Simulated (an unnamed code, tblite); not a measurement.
Forces on Mo(C6H5F)(CO)3 (C9H5FMoO3) at its PBE-D4/def2-SVP geometry. The state is a singlet with charge 0.

In the def2 sets Mo takes a core potential; there is no spin–orbit coupling. The xTB rows come from tblite. Single mean-field runs in def2-TZVP are fitted with def2-universal-jkfit.

GFN2-xTB (tblite), largest force 2.67 eV/Å:

```xyz
19
positions Å, forces eV/Å
Mo    0.087    0.106   -0.690   -0.068    0.053   -0.773
C    -1.394   -0.634    0.994    0.881    0.350   -0.127
F    -2.643   -1.094    0.859    0.022    0.002    0.072
C    -0.316   -1.562    0.954    0.182    0.484   -0.071
C     1.013   -1.055    1.105   -0.366    0.291   -0.184
C     1.248    0.330    1.361   -0.488   -0.147   -0.341
C     0.144    1.235    1.347   -0.089   -0.421   -0.258
C    -1.197    0.760    1.200    0.445   -0.225   -0.146
H    -0.520   -2.629    0.797    0.087    0.421    0.211
H     1.861   -1.753    1.055   -0.353    0.254    0.196
H     2.271    0.704    1.491   -0.432   -0.177    0.119
H     0.319    2.311    1.485   -0.087   -0.453    0.121
H    -2.062    1.435    1.227    0.358   -0.289    0.136
C    -1.305   -0.288   -2.036   -1.075   -0.272   -1.391
O    -2.155   -0.537   -2.795    1.887    0.540    1.809
C     1.397   -0.719   -1.913    0.990   -0.547   -1.226
O     2.190   -1.220   -2.609   -1.718    1.058    1.618
C     0.428    1.797   -1.647    0.281    1.272   -1.034
O     0.636    2.814   -2.183   -0.456   -2.194    1.270
```

PBE-D4/def2-TZVP (unnamed code), largest force 0.58 eV/Å:

```
Mo 0.011 0.014 -0.132
C 0.545 0.201 0.046
F -0.194 -0.073 -0.002
C -0.067 -0.068 0.039
C 0.031 -0.020 0.002
C 0.032 0.008 0.025
C 0.010 0.034 0.009
C -0.093 -0.001 0.047
H 0.072 0.311 0.038
H -0.257 0.213 0.009
H -0.304 -0.111 -0.045
H -0.054 -0.325 -0.048
H 0.262 -0.187 -0.015
C -0.308 -0.089 -0.307
O 0.351 0.105 0.307
C 0.290 -0.170 -0.255
O -0.322 0.198 0.275
C 0.079 0.356 -0.200
O -0.083 -0.397 0.207
```

PBE0-D4/def2-TZVP (unnamed code), largest force 2.22 eV/Å:

```
Mo -0.019 -0.009 -0.021
C 0.386 0.147 -0.002
F 0.560 0.207 0.065
C -0.091 0.197 -0.017
C -0.148 0.156 -0.019
C -0.193 -0.061 -0.116
C -0.008 -0.209 -0.056
C 0.059 -0.201 -0.059
H 0.120 0.572 0.074
H -0.464 0.384 0.017
H -0.553 -0.202 -0.077
H -0.097 -0.589 -0.087
H 0.471 -0.354 -0.024
C -1.494 -0.439 -1.333
O 1.628 0.480 1.435
C 1.366 -0.852 -1.166
O -1.492 0.937 1.293
C 0.361 1.732 -0.895
O -0.390 -1.896 0.989
```

Wall times with 19 atoms in the input: PBE-D4/def2-TZVP single point in the unnamed code, 3.8 s on one NVIDIA H100 GPU, with 2 threads; PBE0-D4/def2-TZVP single point in the unnamed code, 4.5 s on one NVIDIA H100 GPU, with 2 threads. They ran on 2 threads of AMD EPYC 7R13, plus one NVIDIA H100 GPU. The times give a sense of scale, and aren't a controlled comparison. The hosts and some GPUs were shared, so the times are rough. The unnamed code was a development build.
